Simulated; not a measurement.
An input meant for InCl2(CCH) (C2HCl2In) (charge 0, singlet; scaled by 1.12).

```yaml
crystal:
  periodic: [false, false, false]
  atoms:
    - {symbol: In, position_ang: [0.672467, 1.162955, -0.009057]}
    - {symbol: Cl, position_ang: [3.280919, 1.277837, 0.014667]}
    - {symbol: Cl, position_ang: [-0.509586, 3.490449, -0.059266]}
    - {symbol: C, position_ang: [-0.492883, -0.837836, 0.010996]}
    - {symbol: Xx, position_ang: [-1.173503, -2.024670, 0.017240]}
    - {symbol: H, position_ang: [-1.777415, -3.068736, 0.025420]}
basis:
  gaussian: {orbitals: def2-TZVPP}
hamiltonian: {xc: {name: B97}}
scf: {lower_state_search: off}
```

```sh
$ dft run in.yaml --threads 4 --pin off --events-out ev --progress --plain --max-ram 3916MiB
```

It prints (some lines left out):

```
Error: YAML parse error: error: line 8 column 16: `Xx` is not an element symbol (H … Og, case-exact)
 6 |     - {symbol: Cl, position_ang: [-0.509586, 3.490449, -0.059266]}
 7 |     - {symbol: C, position_ang: [-0.492883, -0.837836, 0.010996]}
 8 |     - {symbol: Xx, position_ang: [-1.173503, -2.024670, 0.017240]}
 9 |     - {symbol: H, position_ang: [-1.777415, -3.068736, 0.025420]}
10 | basis:
```

In this input an element symbol is wrong. The program refused the input.

The calculation behind this (6 atoms in its input) lasted 0.05 s of wall time on 4 threads of Arm Neoverse V2. The host was shared with other jobs. The program was a development build.
